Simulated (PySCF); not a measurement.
Members of one series of related molecules.

All values: B3LYP/def2-SVPD (PySCF) at PBE0-D3(BJ)/def2-SVP geometries, gas phase, one conformer each. Core orbitals are frozen in the response; Δα² is half the sum of the squared differences of the principal polarisabilities. The calculation is non-relativistic, for germanium too.

(1) Rank by polarisability anisotropy Δα, highest first.
A. GeCl3(pyrrolidide) (`[Cl][Ge]([Cl])([Cl])[N]1CCCC1`)
B. GeCl3(nBu) (`CCC[CH2][Ge]([Cl])([Cl])[Cl]`)
C. GeCl3(OSiMe3) (`C[Si](C)(C)[O][Ge]([Cl])([Cl])[Cl]`)
D. Ge(tBu)Cl3 (`C[C](C)(C)[Ge]([Cl])([Cl])[Cl]`)
E. GeCl3(NEt2) (`CC[N](CC)[Ge]([Cl])([Cl])[Cl]`)

(2) Rank by dipole moment, highest first.
A. GeCl3(OSiMe3) (`C[Si](C)(C)[O][Ge]([Cl])([Cl])[Cl]`)
B. GeCl3(SiMe3) (`C[Si](C)(C)[Ge]([Cl])([Cl])[Cl]`)
C. GeCl3(NEt2) (`CC[N](CC)[Ge]([Cl])([Cl])[Cl]`)
D. GeCl3(pyrrolidide) (`[Cl][Ge]([Cl])([Cl])[N]1CCCC1`)
E. GeCl3(nBu) (`CCC[CH2][Ge]([Cl])([Cl])[Cl]`)

(3) Rank by HOMO energy, highest first.
A. GeCl3(nBu) (`[CH2](CCC)[Ge]([Cl])([Cl])[Cl]`)
B. GeCl3(SiMe3) (`C[Si]([Ge]([Cl])([Cl])[Cl])(C)C`)
C. GeCl3(NEt2) (`[Cl][Ge]([Cl])([N](CC)CC)[Cl]`)
D. GeCl3(pyrrolidide) (`C1CC[N]([Ge]([Cl])([Cl])[Cl])C1`)
E. GeCl3(OSiMe3) (`[Cl][Ge]([Cl])([O][Si](C)(C)C)[Cl]`)

Answers

(1) B (3.33 Å³), A (2.75 Å³), E (2.10 Å³), C (1.62 Å³), D (1.36 Å³).

(2) B (4.77 D), D (3.48 D), E (3.29 D), C (3.09 D), A (2.45 D).

(3) D (-6.74 eV), C (-6.89 eV), B (-7.94 eV), E (-8.36 eV), A (-8.69 eV).

All values together:

```tsv
SMILES	formula	μ (D)	HOMO (eV)	LUMO (eV)	α (Å³)	Δα (Å³)	electrons	α per electron (Å³)
[Cl][Ge]([Cl])([Cl])[N]1CCCC1	C4H8Cl3GeN	3.48	-6.74	-1.76	18.32	2.75	122	0.150
C[C](C)(C)[Ge]([Cl])([Cl])[Cl]	C4H9Cl3Ge	3.42	-8.35	-1.62	17.91	1.36	116	0.154
C[Si](C)(C)[Ge]([Cl])([Cl])[Cl]	C3H9Cl3GeSi	4.77	-7.94	-1.49	20.53	1.60	124	0.166
C[Si](C)(C)[O][Ge]([Cl])([Cl])[Cl]	C3H9Cl3GeOSi	2.45	-8.36	-2.14	19.79	1.62	132	0.150
CC[N](CC)[Ge]([Cl])([Cl])[Cl]	C4H10Cl3GeN	3.09	-6.89	-1.81	18.99	2.10	124	0.153
CCC[CH2][Ge]([Cl])([Cl])[Cl]	C4H9Cl3Ge	3.29	-8.69	-1.65	18.02	3.33	116	0.155
```

Conformers: `[Cl][Ge]([Cl])([Cl])[N]1CCCC1`; `CC[N](CC)[Ge]([Cl])([Cl])[Cl]`; `CCC[CH2][Ge]([Cl])([Cl])[Cl]`.

Task: How closely does the mean polarisability follow the number of electrons in this set?

Result: The correlation coefficient is 0.74; α per electron runs from 0.150 to 0.166 Å³.

Time and hardware: 6 timed runs behind this (TDDFT B3LYP/def2-SVPD; inputs of 17 to 19 atoms) needed 50 s to 3 min of wall time each (median 69 s), on 2 threads of various AMD EPYC and Intel Xeon processors. The hosts were shared, so the times are rough.
